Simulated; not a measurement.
Reaction (formal exchange of groups at the Se–C bond): `N=C(Cl)[SeH]` + `CCO` → `CC(O)[SeH]` + `N=CCl`

Program: an electronic-structure code. Geometries: PBE0-D4/def2-TZVP. ΔE: electronic, gas phase. CBS: MP2 limit from def2 TZ/QZ plus the TZ coupled-cluster correction, frozen cores. This one scheme is used for every species. DFT in def2-TZVPP. For Se outer-core shells are correlated without core-valence functions, which leaves a few kJ/mol of doubt a bond. Scalar relativity is left out up to krypton. One conformer a species, not always the lowest.

Is it downhill or uphill in electronic energy at CCSD(T)/CBS, and by how much? (Best estimate.)

The calculation gave: Uphill: ΔE = +5.8 kJ/mol.

What do these levels give: r2SCAN-D4, ωB97M-V, B2PLYP, PBE, PBE0, HF/def2-TZVPP, MP2/def2-TZVPP, SCS-MP2/def2-TZVPP, CCSD/def2-TZVPP, SCS-MP2/def2-QZVPP, HF/CBS(def2), CCSD/CBS(def2)? (An estimate is asked.)

Computed: r2SCAN-D4 14.7, ωB97M-V 5.8, B2PLYP 11.2, PBE 15.6, PBE0 11.6, HF/def2-TZVPP 2.7, MP2/def2-TZVPP 9.6, SCS-MP2/def2-TZVPP 8.4, CCSD/def2-TZVPP 4.2, SCS-MP2/def2-QZVPP 8.2, HF/CBS(def2) 2.7, CCSD/CBS(def2) 4.0 kJ/mol.

Largest T1 diagnostic among the species: 0.012.

From PBE to PBE0 (25 % exact exchange), in def2-TZVPP and without D4, ΔE moves by −3.9 kJ/mol. In def2-TZVPP, CCSD(T) changes the Hartree–Fock value by +3.2 kJ/mol (the triples alone add +1.7 kJ/mol) and MP2 changes it by +6.9 kJ/mol.

Wall times of runs on species here (5 to 10 atoms): PBE0-D4/def2-TZVPP single point (4 runs), 1.2 to 4 s each; CCSD(T)/def2-TZVPP single point (4 runs), 8 s to 1.8 min each. They ran on 2 to 4 threads of Arm Neoverse V1 or Arm Neoverse V2 (where recorded). Some hosts were shared, so the times are rough. The program was a development build.
